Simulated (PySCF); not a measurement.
# Choosing a basis for TDDFT

Compound: C2H4BP.
Bonds: C1–C2 (triple), C2–B3, B3–P4. Hydrogens: H5 on C1; H6 on B3; H7, H8 on P4.

TDDFT with PBE0 (PySCF), vertical singlets, core orbitals frozen in the response, spherical d and f functions. The structure is a single PBE0-D3(BJ)/def2-SVP conformer in the gas phase; no vibrational or solvent corrections.

Problem. How do the low singlets change with the basis? Take 6-31G*, def2-SVP, 6-31+G*, def2-SVPD, aug-cc-pVDZ, def2-TZVP, def2-TZVPD and aug-cc-pVTZ.

Solution. 

```csv
basis,functions,diffuse,S1 (eV),S2 (eV),S3 (eV),S4 (eV),S5 (eV),LUMO (eV),α (au)
6-31G*,68,no,3.82,4.77,5.60,6.40,6.74,-2.01,55.6
def2-SVP,80,no,3.82,4.72,5.59,6.30,6.64,-2.20,57.7
6-31+G*,84,yes,3.81,4.69,5.55,6.24,6.34,-2.26,63.6
def2-SVPD,116,yes,3.80,4.67,5.55,6.26,6.39,-2.30,68.9
aug-cc-pVDZ,132,yes,3.78,4.66,5.52,6.17,6.26,-2.30,70.5
def2-TZVP,154,no,3.78,4.67,5.52,6.25,6.42,-2.29,65.8
def2-TZVPD,190,yes,3.77,4.65,5.50,6.23,6.26,-2.32,70.6
aug-cc-pVTZ,280,yes,3.77,4.65,5.50,6.16,6.25,-2.32,71.0
```

States are compared by their number. Against the largest diffuse basis here (aug-cc-pVTZ, itself not a converged limit), sets without diffuse functions differ by up to 0.05 eV in S1 and 0.49 eV in S5; the smaller diffuse sets differ by up to 0.04 and 0.15 eV. State by state, the largest deviation of a set without diffuse functions is S1 0.05, S2 0.12, S3 0.10, S4 0.24, S5 0.49 eV. The same number needn't mean the same state in each row. Against aug-cc-pVTZ the polarisability deviates by -22% in 6-31G*, -19% in def2-SVP, -10% in 6-31+G*, -3% in def2-SVPD, -1% in aug-cc-pVDZ, -7% in def2-TZVP, 0% in def2-TZVPD. A single + in a Pople set puts diffuse functions on heavy atoms only.

Run times: 8 timed runs behind this (inputs of 8 atoms) took 3.3 to 57 s of wall time each (median 8.6 s), on one thread of Arm Neoverse N1 or Arm Neoverse V2. For example: TDDFT PBE0/6-31G*, 3.3 s; TDDFT PBE0/6-31+G*, 3.7 s; TDDFT PBE0/aug-cc-pVDZ, 7.9 s; TDDFT PBE0/def2-TZVP, 9.2 s; TDDFT PBE0/aug-cc-pVTZ, 23 s; TDDFT PBE0/def2-SVPD, 57 s. The times give a sense of scale, and aren't a controlled comparison. The hosts were shared with other jobs, which can slow a run.
